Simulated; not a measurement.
Calculated with an electronic-structure code (gas phase, PBE0-D4/def2-TZVP geometries, no zero-point term in ΔE). CCSD(T)/CBS adds triple-zeta CCSD(T) − MP2 to the extrapolated MP2 energy (def2 sets, frozen cores). This one scheme is used for every species. Functionals use def2-TZVPP. B3LYP here is the variant with VWN-RPA as its local correlation; programs differ in this. def2 core potentials past Kr. For Sn outer-core shells are correlated without core-valence functions, which leaves a few kJ/mol of doubt a bond. One conformer a species, not always the lowest.

`C[N](C)[SnH]([OH])[F]` + `BC` → `[BH2][SnH]([OH])[F]` + `CN(C)C`  (formal exchange of groups at the Sn–N bond)

```tsv
level	ΔE (kJ/mol)	difference from CCSD(T)/CBS
PBE-D4	68.3	-7.2
r2SCAN-D4	74.0	-1.5
PBE0-D4	67.1	-8.4
B3LYP-D4	70.5	-5.0
ωB97X-V	68.5	-7.0
ωB97M-V	71.8	-3.7
B2PLYP	71.1	-4.4
PBE	65.8	-9.7
r2SCAN	73.2	-2.3
HF/def2-TZVPP	62.0	-13.5
MP2/def2-TZVPP	76.1	0.6
CCSD/def2-TZVPP	67.6	-7.9
SCS-MP2/def2-QZVPP	75.5	0.0
HF/CBS(def2)	63.5	-12.0
MP2/CBS(def2)	81.4	5.9
CCSD/CBS(def2)	72.9	-2.6
CCSD(T)/CBS	75.5	0
```

Largest T1 diagnostic among the species: 0.014.

In def2-TZVPP, CCSD(T) changes the Hartree–Fock value by +8.2 kJ/mol (the triples alone add +2.6 kJ/mol) and MP2 changes it by +14.1 kJ/mol. The D4 term adds +4.1 kJ/mol with B3LYP and +2.4 kJ/mol with PBE0; it sums over pairs of atoms, weighted by their polarisabilities, and B3LYP, whose exchange is more repulsive, gets the larger term.

CCSD(T)/CBS has its own doubt, a few kJ/mol and more with outer-core shells, so smaller differences from it don't rank the levels.

Wall-clock times of runs on species here (7 to 14 atoms): PBE-D4/def2-TZVPP single point (4 runs), 1.5 to 2.6 s each on 2 to 4 threads, plus one NVIDIA H100 GPU for one of the runs; PBE0-D4/def2-TZVP vibrational analysis (3 runs), 38 s to 2.4 min each on 2 to 4 threads. They ran on various AMD EPYC, Arm Neoverse and Intel Xeon processors (where recorded). Some hosts and some GPUs were shared with other jobs. The program was a development build.
